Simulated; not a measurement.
Consider the formal hydrolysis of a C–N bond: `C[SiH2]C(N)O` + H₂O → `C[SiH2]C(O)O` + NH₃.

Computed with an electronic-structure code on PBE0-D4/def2-TZVP structures; ΔE is electronic, products minus reactants. CCSD(T)/CBS adds triple-zeta CCSD(T) − MP2 to the extrapolated MP2 energy (def2 sets, frozen cores). This one scheme is used for every species. DFT in def2-TZVPP. Each species was taken in one conformer, which may not be the lowest.

`C[SiH2]C(N)O`:

Z-matrix (Å, degrees):
```
C
Si 1 1.866
H 1 1.092 2 109.7
H 1 1.093 2 110.9 3 119.4
H 1 1.092 2 111.3 3 -120.3
C 2 1.905 1 113.3 3 -57.0
H 2 1.493 1 111.0 3 -177.5
H 2 1.492 1 111.2 3 62.6
O 6 1.415 2 106.4 1 48.9
N 6 1.449 2 114.4 1 170.3
H 6 1.101 2 109.9 1 -70.4
H 9 0.965 6 106.1 2 163.6
H 10 1.010 6 112.2 2 87.9
H 10 1.013 6 112.6 2 -35.3
```

H₂O:

Z-matrix (Å, degrees):
```
O
H 1 0.960
H 1 0.960 2 105.1
```

`C[SiH2]C(O)O`:

Z-matrix (Å, degrees):
```
C
Si 1 1.867
H 1 1.093 2 110.9
H 1 1.092 2 111.1 3 120.1
H 1 1.092 2 110.3 3 -119.8
C 2 1.910 1 109.3 3 65.3
H 2 1.487 1 111.2 3 -57.0
H 2 1.492 1 110.5 3 -178.5
O 6 1.413 2 111.4 1 63.2
O 6 1.403 2 108.3 1 -173.4
H 6 1.099 2 110.7 1 -51.7
H 9 0.963 6 107.7 2 58.1
H 10 0.964 6 108.2 2 176.7
```

NH₃:

Cartesian coordinates in Å:
```
N 0.214 -0.109 0.148
H 0.304 -0.302 -0.842
H -0.678 -0.487 0.444
H 0.160 0.897 0.251
```

```
             level  ΔE (kJ/mol)
            PBE-D4          2.0
           ωB97M-V          1.4
            r2SCAN         -1.1
    MP2/def2-TZVPP          6.7
CCSD(T)/def2-TZVPP          3.1
    MP2/def2-QZVPP          8.7
SCS-MP2/def2-QZVPP          5.6
    CCSD/CBS(def2)          5.9
```

Problem. What does CCSD(T)/CBS give? (Best estimate.)

Solution. The calculation gave: +6.2 kJ/mol. The listed levels differ from it by -4.2, -4.8, -7.3, 0.5, -3.1, 2.5, -0.6, -0.3 kJ/mol.

Largest T1 diagnostic among the species: 0.011.

In def2-TZVPP, CCSD(T) changes the Hartree–Fock value by +6.5 kJ/mol (the triples alone add +0.3 kJ/mol) and MP2 changes it by +10.1 kJ/mol. The D4 term adds +3.3 kJ/mol with B3LYP and +1.8 kJ/mol with PBE0; it sums over pairs of atoms, weighted by their polarisabilities, and B3LYP, whose exchange is more repulsive, gets the larger term.

CCSD(T)/CBS has its own doubt, a few kJ/mol and more with outer-core shells, so smaller differences from it don't rank the levels.

B3LYP here is the variant with VWN-RPA as its local correlation; programs differ in this.

Wall-clock times of runs on species here (3 to 14 atoms): B97M-V/def2-TZVPP single point (3 runs), 0.55 to 10 s each; PBE-D4/def2-TZVPP single point (4 runs), 0.25 to 2.6 s each; wB97M-V/def2-TZVPP single point (4 runs), 0.55 to 13 s each; PBE0-D4/def2-TZVP vibrational analysis (3 runs), 0.8 s to 3.3 min each; PBE0-D4/def2-TZVP relaxation (4 runs), 0.8 to 34 s each; CCSD(T)/def2-TZVPP single point (4 runs), 0.3 s to 4.8 min each. They ran on 2 to 4 threads of various AMD EPYC, Arm Neoverse and Intel Xeon processors (where recorded). Some hosts were shared, so the times are rough. The program was a development build.
